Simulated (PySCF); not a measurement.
Here is a job for PySCF.
```python
from pyscf import gto, scf, dft

mol = gto.Mole()
mol.atom = '''
    C    -0.001492    0.046936   -1.121829
    Cl    0.000870   -0.027357    0.653867
    H    -0.032176    1.090666   -1.418473
    H     0.905540   -0.427399   -1.483233
    H    -0.879195   -0.479816   -1.483053
'''
mol.basis = 'aug-pcseg-1'
mol.charge = 0
mol.spin = 0
mol.verbose = 4
mol.build()

mf = dft.RKS(mol)
mf.xc = 'b3lyp'
mf = mf.density_fit(auxbasis='def2-universal-jkfit')
mf.kernel()
```

Q: What does this run give for the number of basis functions, dipole moment, Mulliken (on the basis functions themselves) charges in atom order, nuclear repulsion energy?

A: 
```
Quantity                                                                                                     Value
------------------------------------------------------------------  ----------------------------------------------
number of basis functions                                                                                       77
dipole moment                                                                                               1.95 D
Mulliken (on the basis functions themselves) charges in atom order  C1 -0.51, Cl2 -0.28, H3 0.26, H4 0.26, H5 0.26
nuclear repulsion energy                                                                                51.4949 Eh
```
